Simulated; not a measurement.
`C[O][Al]1[CH2]C[O]1` + NH₃ → `[NH2][Al]1[CH2]C[O]1` + CH₃OH  (ligand exchange at the Al–O bond)

Gas-phase electronic energies from the program, PBE0-D4/def2-TZVP geometries. CBS: MP2 limit from def2 TZ/QZ plus the TZ coupled-cluster correction, frozen cores. This one scheme is used for every species. DFT in def2-TZVPP. One conformer a species, not always the lowest.

```
               species  r2SCAN energy (Eh)
 `C[O][Al]1[CH2]C[O]1`          -511.42150
                   NH₃           -56.54856
`[NH2][Al]1[CH2]C[O]1`          -452.24628
                 CH₃OH          -115.70575
```

Question: Work out ΔE.

Answer: ΔE = (-452.24628) + (-115.70575) − (-511.42150) − (-56.54856) = 0.01803 Eh = +47.3 kJ/mol. CCSD(T)/CBS gives +46.6 kJ/mol.

Largest T1 diagnostic among the species: 0.013.

Wall-clock times of runs on species here: CCSD(T)/def2-TZVPP single point (4 runs), 1.6 s to 6.6 min each. They ran on 2 to 4 threads of various AMD EPYC, Arm Neoverse and Intel Xeon processors (where recorded). Some shared hosts; development build.
